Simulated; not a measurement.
Ne, configuration [He] 2s1.5 2p6 3p0.5 (fractional occupations, a model configuration). All-electron calculation, scalar-relativistic Kohn-Sham, r2SCAN, spin-polarised, spherical densities, finite nucleus; open shells are filled with parallel spins first; meta-GGA in the generalised Kohn-Sham scheme; Fermi nuclear charge, rms radius 3.0055 fm. Program: a radial shooting solver on a logarithmic mesh with Libxc functionals.

Local quantities along the radius. ELF = 1/(1 + alpha^2) is the electron localisation function; alpha = (tau - tau_W)/tau_unif compares the Pauli kinetic energy density with that of the uniform gas (summed over spins). tau is taken from the large components.

```
   r/bohr * ELF (the largest magnitude, 1, reaches the edge; | marks zero)
  0.00573 |                                                      *
 0.007582 |                                                      *
 0.009951 |                                                      *
  0.01317 |                                                      *
  0.01728 |                                                      *
  0.02269 |                                                      *
  0.03002 |                                                      *
   0.0394 |                                                      *
  0.05213 |                                                      *
  0.06842 |                                                      *
  0.09053 |                                                      *
   0.1188 |                                                     *
   0.1572 |                                                *
   0.2064 |                           *
   0.2709 |         *
   0.3584 |            *
   0.4705 |                              *
   0.6225 |                                          *
   0.8171 |                                             *
    1.081 |                                           *
    1.419 |                                    *
    1.878 |                    *
    2.464 |   *
    3.235 *
     4.28 |*
    5.618 |     *
    7.433 |          *
    9.757 |           *
    12.91 |      *
    16.94 |*
    22.42 *
```

On this mesh the ELF has minima near r = 0.31, 3.2 bohr, which separate the shells, and maxima near 0.82 (0.83), 8.5 (0.22).

The run behind this took 0.47 s (wall time) on one thread (processor not recorded).
